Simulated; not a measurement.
```yaml
crystal:
  periodic: [false, false, false]
  atoms:
    - {symbol: C, position_ang: [-0.710472, 1.114731, 1.187273]}
    - {symbol: C, position_ang: [-0.779638, 1.017574, 2.917488]}
    - {symbol: C, position_ang: [-1.466428, -0.171308, 3.386797]}
    - {symbol: C, position_ang: [-2.068044, -0.894297, 2.973933]}
    - {symbol: C, position_ang: [-2.404716, -0.502811, 1.419990]}
    - {symbol: C, position_ang: [1.325344, -0.697723, -0.453839]}
    - {symbol: C, position_ang: [2.935560, -0.608718, -0.602520]}
    - {symbol: C, position_ang: [3.620748, 0.212668, -1.119818]}
    - {symbol: C, position_ang: [2.981313, 0.668973, -2.051861]}
    - {symbol: C, position_ang: [1.224071, 0.905849, -2.299559]}
    - {symbol: Cl, position_ang: [-1.354402, -0.238541, -4.043446]}
    - {symbol: Cl, position_ang: [-4.160024, -0.295091, -1.417897]}
    - {symbol: Cl, position_ang: [-1.458669, 2.359978, -1.584349]}
    - {symbol: Cl, position_ang: [-1.190263, -2.474047, -1.306802]}
    - {symbol: Hf, position_ang: [-1.710599, 0.080042, -1.690822]}
    - {symbol: N, position_ang: [-1.640564, 0.017738, 0.567147]}
    - {symbol: N, position_ang: [0.752941, 0.019682, -1.617736]}
    - {symbol: H, position_ang: [0.190500, 1.956635, 0.763522]}
    - {symbol: H, position_ang: [0.096921, 1.881166, 3.184674]}
    - {symbol: H, position_ang: [-1.481202, 0.091118, 4.710275]}
    - {symbol: H, position_ang: [-2.578868, -1.770148, 3.199351]}
    - {symbol: H, position_ang: [-2.982236, -1.916656, 0.669593]}
    - {symbol: H, position_ang: [1.008695, -1.312052, -0.199470]}
    - {symbol: H, position_ang: [3.553085, -1.233930, 0.120253]}
    - {symbol: H, position_ang: [4.553800, 0.192118, -1.523257]}
    - {symbol: H, position_ang: [3.311470, 1.840526, -2.851736]}
    - {symbol: H, position_ang: [0.700500, 1.313017, -2.854725]}
basis:
  gaussian: {orbitals: def2-mTZVPP, fitting: {mean_field: def2-universal-jkfit}}
total_charge: -1
magnetization: {spin_polarized: true, initial_magnetization: 1}
hamiltonian: {xc: {name: PBE0-DH}}
scf: {omitted_lower_state_checks: [starts]}
```

```sh
$ dft run in.yaml --threads 2 --pin off --events-out ev --progress --plain --max-ram 22528MiB --backend cuda --devices 0, --max-vram 18GiB
```

Output, abridged:

```
Functional definition: PBE0-DH
1823 factors; integrals over basis functions are off by at most 3.9e-1 eV
mean field evaluation 1: about -64828.2844 eV, gradient 6.0e1 eV
mean field evaluation 2: about -64828.2853 eV, gradient 6.0e1 eV
mean field evaluation 4: about -64841.1893 eV, gradient 2.8e1 eV
mean field evaluation 8: about -64845.9102 eV, gradient 1.2e0 eV
mean field evaluation 16: about -64846.2031 eV, gradient 1.2e0 eV
mean field -64846.22573150 eV, -2383.0548412821 hartree, gradient 4.4e-6 eV, S^2 1.453191; 0 other end points of the search recorded, 0 dependent functions left out
32 core orbitals not correlated: weight in the atoms' cores, before any rotation towards them, 1.000 or more for the frozen orbitals, at most 0.000 for the correlated occupied ones
reference -64846.22576506 eV, -2383.0548425156 hartree; 51, 50 occupied and 349, 350 virtual orbitals, 1823 factors
second order -92.39564103 eV of doubles, -0.00000000 eV of singles
Total energy: -64857.77522019 eV, -2383.4792771631 hartree
Checks for a lower state left out: starts
```

It took 8.5 s on 2 threads of AMD EPYC 7R13 on a shared host and a share (18 GiB) of an NVIDIA H100 80GB HBM3, peak host memory 2 GiB.

In the def2 sets Hf takes a core potential; there is no spin–orbit coupling. Correlated methods freeze 32 core orbitals; core or outer-core shells of Hf are correlated, in sets that lack core-valence functions. The highest occupied level of an anion often lies above zero with these methods, and sets without diffuse functions describe the outer electron poorly. The charge -1 doublet is spin-contaminated (final ⟨S²⟩ up to 1.45, 0.75 for a pure state).
